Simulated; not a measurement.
Spin states of B2H2 (B=B). Each multiplicity (1, 3) was relaxed separately from this start (or a copy with other small noise):

```xyz
4

B     -0.7443     0.2410    -0.2614
B      0.7307     0.1952     0.2608
H     -1.7806    -0.2323    -0.6773
H      1.7942    -0.2040     0.6778
```

Charge 0. Energies are electronic, without zero-point terms. Only these multiplicities were tried. The multiplicity alone is fixed; the spatial state is the one that the search reached.

Results with r2SCAN/def2-TZVP (unrestricted):

```
state                          ΔE (kcal/mol)  <S²>  point group     bonding  Hessian
-----------------------------  -------------  ----  -----------  ----------  -------
broken-symmetry M_S = 0 state            2.9  1.01          D∞h  same bonds  minimum
triplet                                  0.0  2.01          D∞h  same bonds  minimum
```

- broken-symmetry M_S = 0 state: Bonds (Å): B1–B2 1.517, B1–H3 1.176, B2–H4 1.176; angles (°): B2–B1–H3 180.0, B1–B2–H4 180.0.
- triplet: Bond lengths (Å): B1–B2 1.513, B1–H3 1.177, B2–H4 1.177; angles (°): B2–B1–H3 180.0, B1–B2–H4 180.0.

broken-symmetry M_S = 0 state: With <S²> = 1.01, this M_S = 0 solution mixes singlet and triplet and is not a pure singlet.
